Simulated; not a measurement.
Reactions of CH$_{5}$AsO, SMILES `OC[AsH2]`.

Calculated with an electronic-structure code (gas phase, PBE0-D4/def2-TZVP geometries, no zero-point term in ΔE). CBS: MP2 limit from def2 TZ/QZ plus the TZ coupled-cluster correction, frozen cores. This one scheme is used for every species, atoms too. DFT in def2-TZVPP. Open shells (•) are unrestricted, without spin–orbit coupling. Spin–orbit coupling would lower the free atoms: a little for C, O. def2 core potentials past Kr. Bonds to As, Ge, Se, Te are less sure, by a few kJ/mol each and by 10 to 20 or more in all where they break to atoms, as the def2 sets lack core-valence functions. Scalar relativity is left out up to krypton. Each species was taken in one conformer, which may not be the lowest.

```tsv
reaction	CCSD(T)/CBS(def2) (kJ/mol)
`OC[AsH2]` + H₂O → `O[AsH2]` + CH₃OH	3
`OC[AsH2]` → `[AsH2]`• + `[CH2]O`•	256
`OC[AsH2]` + `C[SeH]` → `C[Se][AsH2]` + CH₃OH	-72
`OC[AsH2]` → As• + C• + 5 H• + O•	2559
`OC[AsH2]` + `[TeH][SiH]1CO1` → `[AsH2][SiH]1CO1` + `OC[TeH]`	28
`OC[AsH2]` + `CSBCl` → `CS[AsH2]` + `OCBCl`	?
`OC[AsH2]` + `NC=C=O` → `O=C=CNCO` + arsine	10
`OC[AsH2]` + `N[SiH3]` → `[SiH3]N[AsH2]` + CH₃OH	?
`OC[AsH2]` → `[CH2]` (triplet) + `O[AsH2]`	378
`OC[AsH2]` + `[NH2][GeH3]` → `OC[NH][GeH3]` + arsine	?
```

(1) Fill in the missing values. (Estimate.)

Largest T1 diagnostic: 0.016, for `[CH2]O`•.

Answers

(1) The calculation gave: `OC[AsH2]` + `CSBCl` → `CS[AsH2]` + `OCBCl`: +28.7 kJ/mol; `OC[AsH2]` + `N[SiH3]` → `[SiH3]N[AsH2]` + CH₃OH: -6.7 kJ/mol; `OC[AsH2]` + `[NH2][GeH3]` → `OC[NH][GeH3]` + arsine: +2.8 kJ/mol.

Wall-clock times of runs on species here (3 to 11 atoms): PBE0-D4/def2-TZVPP single point (22 runs), 0.2 to 4.1 s each; PBE0-D4/def2-TZVP relaxation (22 runs), 0.8 to 50 s each; CCSD(T)/def2-TZVPP single point (22 runs), 0.3 s to 4.1 min each; PBE0-D4/def2-TZVP vibrational analysis (18 runs), 0.8 s to 2.5 min each. They ran on 2 to 4 threads of various AMD EPYC, Arm Neoverse and Intel Xeon processors (where recorded). Some hosts were shared with other jobs. The program was a development build.
